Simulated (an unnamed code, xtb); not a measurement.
One start relaxed at several levels (xtb for GFN2-xTB, else the unnamed code in def2-TZVP with def2 ECPs; the unnamed code runs restricted): [MoF5]+ (intended: SMILES [F][Mo+]([F])([F])([F])[F]), positions of Mo1 and F6 exchanged.

```xyz
6

Mo     1.2859    -0.7013     0.9121
F      0.9220     1.4079    -0.2172
F     -0.9208    -1.4084     0.2173
F     -1.2207     0.9221     0.7979
F     -0.0662    -0.2205    -1.7099
F     -0.0002     0.0002    -0.0004
```
Charge +1, spin multiplicity 1.

Bonds are judged by distance (1.2 times the sum of covalent radii, 1.32 for bridging hydrogen, 1.5 where pieces are held stiffly; atoms across a flat four-ring of two O, N, S or halogen bridges, and doubly bridged s-block atoms, are not joined).

| level | first stationary point | lowering from it (kcal/mol) | final structure | point group | F–Mo bonds (Å) | lowest mode (cm⁻¹) | rough cost (core-s, shared machine) |
|---|---|---|---|---|---|---|---|
| GFN2-xTB | minimum | 0.0 | same bonds | D3h | 1.697 to 1.725 | 127 | - |
| PBE | minimum | 0.0 | same bonds | D3h | 1.782 to 1.814 | 101 | 200 |
| PBE0 | minimum | 0.0 | same bonds | D3h | 1.755 to 1.786 | 97 | 300 |

At all three levels Mo moves back to the centre during the relaxation, giving the trigonal bipyramid.
